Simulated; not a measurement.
Start from `[NH2][Zn][NH2]` and change one atom or group to get `[CH3][Zn][NH2]`.

PBE0-D4/def2-TZVP geometries, multiplicity 1. Each molecule was computed in one conformer, which needn't be the lowest.

Scalar relativity is left out up to krypton.

```json
{"property": "LUMO energy (PBE/def2-TZVPP) / eV", "`[NH2][Zn][NH2]`": "-1.09"}
{"property": "size of the dipole moment (PBE/def2-TZVPP) / D", "`[NH2][Zn][NH2]`": "1.12"}
{"property": "HOMO–LUMO gap (PBE0/def2-TZVPP) / eV", "`[NH2][Zn][NH2]`": "6.47"}
{"property": "HOMO–LUMO gap (ωB97M-V/def2-TZVPP) / eV", "`[NH2][Zn][NH2]`": "10.24"}
{"property": "vertical ionisation energy (CCSD(T)/def2-TZVPP) / eV", "`[NH2][Zn][NH2]`": "9.21"}
{"property": "HOMO–LUMO gap (B3LYP/def2-TZVPP) / eV", "`[NH2][Zn][NH2]`": "5.92"}
```

**Question.** What does the change do to each property? (Estimate.)

**Answer.** Computed: 
| property | `[CH3][Zn][NH2]` | shift |
| --- | --- | --- |
| LUMO energy (PBE/def2-TZVPP) / eV | -0.73 | 0.36 |
| size of the dipole moment (PBE/def2-TZVPP) / D | 0.74 | -0.38 |
| HOMO–LUMO gap (PBE0/def2-TZVPP) / eV | 6.61 | 0.14 |
| HOMO–LUMO gap (ωB97M-V/def2-TZVPP) / eV | 10.28 | 0.04 |
| vertical ionisation energy (CCSD(T)/def2-TZVPP) / eV | 8.96 | -0.25 |
| HOMO–LUMO gap (B3LYP/def2-TZVPP) / eV | 6.07 | 0.15 |

With PBE0 the HOMO rises by 0.17 eV and the LUMO rises by 0.31 eV, so the gap widens by about 0.14 eV. PBE moves the HOMO by 0.16 eV and ωB97M-V by 0.16 eV. Dipoles are sizes alone; their direction can turn.

B3LYP here is the variant with VWN-RPA as its local correlation; programs differ in this.

Wall times of runs on species here (7 to 8 atoms): PBE0-D4/def2-TZVPP single point (2 runs), 1.2 to 1.3 s each; B97M-V/def2-TZVPP single point (2 runs), 4 to 4.4 s each; wB97M-V/def2-TZVPP single point (2 runs), 4.9 to 5.5 s each; PBE0-D4/def2-TZVP relaxation (2 runs), 10 to 16 s each; PBE0-D4/def2-TZVP vibrational analysis (2 runs), 37 to 43 s each. They ran on 4 threads of Arm Neoverse V2 (where recorded). Some hosts were shared with other jobs. The program was a development build.
